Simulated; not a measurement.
Cost and result up the ladder for `C#Cc1ccc(C#Cc2ccccc2)cc1` (26 atoms). The state is a singlet with charge 0. Geometry: PBE-D4/def2-SVP.

```xyz
26

C     6.771   -0.696    1.160
C     5.569   -0.571    0.954
C     4.169   -0.428    0.714
C     3.696    0.153   -0.491
C     2.328    0.293   -0.725
C     1.379   -0.140    0.237
C    -0.019    0.003   -0.003
C    -1.227    0.127   -0.210
C    -2.628    0.270   -0.450
C    -3.360   -0.762   -1.091
C    -4.732   -0.618   -1.323
C    -5.400    0.553   -0.926
C    -4.685    1.581   -0.290
C    -3.312    1.447   -0.053
C     1.853   -0.721    1.442
C     3.221   -0.861    1.676
H     7.831   -0.805    1.342
H     4.424    0.492   -1.242
H     1.971    0.744   -1.662
H    -2.833   -1.677   -1.400
H    -5.288   -1.427   -1.821
H    -6.479    0.663   -1.110
H    -5.204    2.500    0.023
H    -2.749    2.250    0.444
H     1.126   -1.060    2.193
H     3.579   -1.311    2.613
```

The program on 2 threads of AMD EPYC 7R13 on a shared host and a share (18 GiB) of an NVIDIA H100 80GB HBM3. Times are rough, and most runs start from the orbitals of an earlier one. PBE0-D4/def2-TZVP serves as the yardstick here, not as an exact answer. Differences are given only for rows in sets of like size (and for xTB, whose basis is part of the method), since another set adds its own error. Binding counts from free atoms at the same level (C triplet, H doublet; other spins of the atoms weren't run), without zero-point energy or a counterpoise term.

B3LYP takes the VWN-RPA correlation. Correlated methods freeze 16 core orbitals. The rows differ in basis, and correlated rows in double-zeta sets carry the largest basis error. Single mean-field runs in def2-TZVP are fitted with def2-universal-jkfit.

Run but left out: HF/STO-3G, HF/6-31G (restricted singlet, unstable in another Hartree–Fock run and untested here).

Correlated methods converge slowly with the basis, most of all in double-zeta sets.

```tsv
level	functions	wall time	binding energy per atom (eV)	difference from PBE0-D4/def2-TZVP (eV)	remarks
BHLYP-D4/def2-TZVP	556	2.6 s	5.15	-0.29	–
PBE-D4/def2-TZVP	556	3.2 s	5.57	0.13	–
B3LYP-D4/6-31G	164	3.2 s	5.25	–	–
r2SCAN-D4/def2-TZVP	556	3.3 s	5.38	-0.06	–
PBE-D4/def2-SVP	274	3.3 s	5.66	–	–
PBE0-D4/def2-SVP	274	3.6 s	5.53	–	–
PBE0-D4/def2-TZVP (with forces)	556	3.7 s	5.44	0.00	–
BLYP-D4/def2-TZVP (with forces)	556	4.2 s	5.37	-0.07	–
B97M-V/def2-TZVP	556	6 s	5.35	-0.09	–
MP2/def2-TZVP	556	6 s	5.35	-0.09	restricted SCF unstable
CCSD(T)/def2-SVP	274	13 s	5.16	–	restricted SCF unstable
```
